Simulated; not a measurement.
```xyz
14

C     1.039   -0.515    1.722
Nb    0.007   -0.461   -0.163
C    -2.058    0.110    0.049
C     1.024    0.761   -1.614
O     0.001   -2.028   -0.793
H     1.830    0.248    1.712
H     0.325   -0.237    2.510
H     1.483   -1.478    1.979
H    -2.661   -0.674    0.517
H    -2.144    1.026    0.647
H    -2.483    0.307   -0.943
H     0.993    1.816   -1.314
H     0.570    0.666   -2.605
H     2.073    0.458   -1.701
```

The species carries charge 0 and has multiplicity 1. Nb: def2 effective core potential.

(1) List the PBE0/def2-TZVPP orbital energies in eV. (Estimate.)

Results:

(1) The program gave: Occupied: -522.47, -277.66, -277.66, -277.66, -65.38, -40.39, -39.46, -39.46, -24.45, -19.19, -19.01, -19.00, -11.62, -11.57, -11.55, -11.39, -11.38, -11.07, -9.83, -9.69, -9.68, -8.45, -8.08, -8.05. Lowest empty: -1.56, -1.52, -0.17, 0.50, 0.53, 0.67, 0.90, 0.91.
